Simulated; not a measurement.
Task: All-electron atom: Np IV in [Rn] 5f4 (the NIST ground configuration). Calculated with a radial shooting solver on a logarithmic mesh with Libxc functionals: Dirac Kohn-Sham, PBEsol, spin-unpolarised, spherical densities, point nucleus; open shells fill j = l - 1/2 first. Some entries of the table are withheld. Estimate them.

orbital,occ.,eigenvalue (hartree),r(max) (bohr),<1/r> (bohr^-1)
1s1/2,2,-4370.365,0.007953,125.5
2s1/2,2,-820.2385,0.04772,31.78
2p1/2,2,(1),0.03397,31.65
2p3/2,4,(2),0.04304,23.07
3s1/2,2,-208.4124,0.1348,11.54
3p1/2,2,-195.1872,0.1247,11.43
3p3/2,4,-160.8798,0.1427,9.156
3d3/2,4,-140.1019,0.1097,(3)
3d5/2,6,-133.1860,0.1144,(4)
4s1/2,2,-54.07641,0.2999,4.945
4p1/2,2,-48.10934,0.2958,4.829
4p3/2,4,-39.11219,0.3306,4.048
4d3/2,4,-29.65898,0.3182,3.870
4d5/2,6,-28.01085,0.3281,3.711
4f5/2,6,-15.57714,(5),3.449
4f7/2,8,-15.14358,(6),3.389
5s1/2,2,-12.74537,(7),2.201
5p1/2,2,-10.41158,0.6388,2.088
5p3/2,4,-8.24985,0.7111,1.797
5d3/2,4,-4.84494,0.7667,1.574
5d5/2,6,-4.52395,0.7903,1.514
6s1/2,2,-2.66432,1.320,0.9300
6p1/2,2,-1.98210,1.437,0.8272
6p3/2,4,-1.61873,1.628,0.7114
5f5/2,4,-1.00032,(8),0.9897
5f7/2,0,-0.96370,(9),0.9651

Result: 
(1) 2p1/2 eigenvalue (hartree): -791.0509
(2) 2p3/2 eigenvalue (hartree): -642.5804
(3) 3d3/2 <1/r> (bohr^-1): 9.061
(4) 3d5/2 <1/r> (bohr^-1): 8.609
(5) 4f5/2 r(max) (bohr): 0.2783
(6) 4f7/2 r(max) (bohr): 0.2826
(7) 5s1/2 r(max) (bohr): 0.6214
(8) 5f5/2 r(max) (bohr): 1.011
(9) 5f7/2 r(max) (bohr): 1.031

Timing: the run behind this needed 0.24 s on one thread (processor not recorded).
